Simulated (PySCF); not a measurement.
# Working out the ionisation energy of Rn⁺

Rn⁺ [Xe] 4f14 5d10 6s2 6p5 (2P) → Rn²⁺ [Xe] 4f14 5d10 6s2 6p4 (3P). Calculation: PySCF 2.14, in cc-pVDZ-PP with ECP60MDF (4s3p2d, 23 functions); a scalar-relativistic core potential. Frozen: 5s2 5p6 5d10. Energies in hartree (1 hartree = 27.21139 eV):

```csv
part,Rn⁺ (lower),Rn²⁺ (upper)
UHF,-287.137865,-286.442671
CCSD correlation,-0.075178,-0.058248
(T),-0.000523,-0.000419
```

Q: What does Hartree-Fock give?

A: (-286.442671) − (-287.137865) = 0.695194 hartree = 18.917 eV.

Q: What do CCSD and CCSD(T) give?

A: The CCSD correlation energies differ by 0.016930 hartree = 0.461 eV and the triples by 0.000104 hartree = 0.003 eV, so CCSD gives 19.378 eV and CCSD(T) 19.381 eV.

Reference: 18.99 ± 0.06 eV (theoretical estimate listed by NIST; NIST Atomic Spectra Database, ionization energies), between the lowest levels; spin-orbit coupling is absent from the calculation.

A double-zeta basis recovers only part of the correlation energy.

What remains against the reference includes basis incompleteness, the frozen core and higher excitations.

Timing: of two of the runs behind this (PySCF), the shorter took 0.1 s of wall time and the longer 0.11 s, on one thread of Arm Neoverse V1. The hosts were shared with other jobs. Work shared with other runs, such as the integrals, isn't counted.
